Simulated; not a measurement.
Reactions of `[SiH3][GeH2][SiH2][GeH2][GeH3]`.

Isolated molecules relaxed with PBE0-D4/def2-TZVP; ΔE leaves out vibrations. CBS: MP2 limit from def2 TZ/QZ plus the TZ coupled-cluster correction, frozen cores. This one scheme is used for every species. Functionals use def2-TZVPP. B3LYP here is the variant with VWN-RPA as its local correlation; programs differ in this. For Ge outer-core shells are correlated without core-valence functions, which leaves a few kJ/mol of doubt a bond. Scalar relativity is left out up to krypton. One conformer a species, not always the lowest.

```
                                                                                                                     reaction  CCSD(T)/CBS(def2) (eV)
            `[SiH3][GeH2][SiH2][GeH2][GeH3]` + `[SiH3][SiH2][SiH3]` → `[SiH3][SiH2][SiH2][SiH2][GeH2][SiH3]` + `[GeH3][GeH3]`                    0.14
                                           `[SiH3][GeH2][SiH2][GeH2][GeH3]` + HCl → `[Cl][GeH2][GeH3]` + `[SiH3][GeH2][SiH3]`                       ?
                            `[SiH3][GeH2][SiH2][GeH2][GeH3]` + `[SiH3][GeH3]` → `[SiH3][GeH2][SiH2][GeH2][SiH2][GeH3]` + GeH₄                    0.06
                        `[SiH3][GeH2][SiH2][GeH2][GeH3]` + `[SiH3][GeH3]` → `[SiH3][GeH2][SiH2][SiH2][GeH3]` + `[GeH3][GeH3]`                    0.17
                                            `[SiH3][GeH2][SiH2][GeH2][GeH3]` + GeH₄ → `[GeH3][GeH2][SiH2][GeH2][GeH3]` + SiH₄                   -0.17
                                          `[SiH3][GeH2][SiH2][GeH2][GeH3]` + CH₄ → `[CH3][GeH2][GeH3]` + `[SiH3][GeH2][SiH3]`                    0.55
                                    `[SiH3][GeH2][SiH2][GeH2][GeH3]` + `O[SiH]` → `[SiH]O[SiH3]` + `[GeH3][SiH2][GeH2][GeH3]`                   -0.69
`[SiH3][GeH2][SiH2][GeH2][GeH3]` + `[GeH3][GeH2][GeH2][GeH3]` → `[GeH3][GeH2][GeH2][GeH2][GeH2][GeH3]` + `[SiH3][GeH2][SiH3]`                       ?
                                  `[SiH3][GeH2][SiH2][GeH2][GeH3]` + `CS[Si]O` → `CS[Si]O[SiH3]` + `[GeH3][SiH2][GeH2][GeH3]`                       ?
            `[SiH3][GeH2][SiH2][GeH2][GeH3]` + `[GeH3][SiH2][GeH3]` → `[SiH3][GeH2][SiH2][GeH2][SiH2][GeH3]` + `[GeH3][GeH3]`                   -0.03
```

Fill in the missing values. (An estimate is asked.)

Computed: `[SiH3][GeH2][SiH2][GeH2][GeH3]` + HCl → `[Cl][GeH2][GeH3]` + `[SiH3][GeH2][SiH3]`: -0.35 eV; `[SiH3][GeH2][SiH2][GeH2][GeH3]` + `[GeH3][GeH2][GeH2][GeH3]` → `[GeH3][GeH2][GeH2][GeH2][GeH2][GeH3]` + `[SiH3][GeH2][SiH3]`: -0.18 eV; `[SiH3][GeH2][SiH2][GeH2][GeH3]` + `CS[Si]O` → `CS[Si]O[SiH3]` + `[GeH3][SiH2][GeH2][GeH3]`: -0.67 eV.

Largest T1 diagnostic: 0.016, for `O[SiH]`.

Wall-clock times of runs on species here (2 to 20 atoms): PBE0-D4/def2-TZVPP single point (23 runs), 0.2 to 12 s each on 2 to 11 threads, plus one NVIDIA H100 GPU for 8 of the runs; PBE0-D4/def2-TZVP relaxation (23 runs), 0.65 to 91 s each on 2 to 11 threads, plus one NVIDIA H100 GPU for 8 of the runs; CCSD(T)/def2-TZVPP single point (23 runs), 0.25 s to 3.4 min each on 2 to 11 threads, plus one NVIDIA H100 GPU for 10 of the runs; PBE0-D4/def2-TZVP vibrational analysis (16 runs), 1.5 s to 5.2 min each on 2 to 4 threads, plus one NVIDIA H100 GPU for 2 of the runs. They ran on various AMD EPYC, Arm Neoverse and Intel Xeon processors (where recorded). Some hosts and some GPUs were shared with other jobs. The program was a development build.
